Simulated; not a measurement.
The HOMO–LUMO gap down a group: B to In

One atom is swapped for its congeners: C3H12BN3 `CNB(NC)NC`; C3H12GaN3 `C[NH][Ga]([NH]C)[NH]C`; C3H12InN3 `C[NH][In]([NH]C)[NH]C`. The Al member is missing. All are singlets with charge 0.

Shapes, held fixed at every level: PBE0-D4/def2-TZVP. Programs: an electronic-structure code. Values in eV.

(1) How should the HOMO–LUMO gap change along the series?

Answers

(1) At wB97M-V/def2-TZVPP the HOMO–LUMO gap falls at every step, from 10.74 to 9.25 eV. Every level shows the same order. For atoms past krypton def2 sets carry core potentials with scalar relativity. Relativity is left out for Ga unless named. Orbital gaps aren't excitation energies, and the LUMO depends on the basis.

```
                level  C3H12BN3  C3H12GaN3  C3H12InN3
     SPW92/def2-TZVPP      4.94       4.14       3.13
    PBE-D4/def2-TZVPP      4.96       4.22       3.22
  B3LYP-D4/def2-TZVPP      6.55       5.91       4.86
   PBE0-D4/def2-TZVPP      7.10       6.45       5.37
r2SCAN0-D4/def2-TZVPP      7.73       6.88       5.68
   wB97M-V/def2-TZVPP     10.74      10.37       9.25
```

Time and hardware: 18 timed runs behind this (inputs of 19 atoms) needed 2.3 to 11 s of wall time each (median 7 s), on one NVIDIA H100 GPU, with 2 threads of AMD EPYC 7R13. The hosts and some GPUs were shared, and the program was a development build.
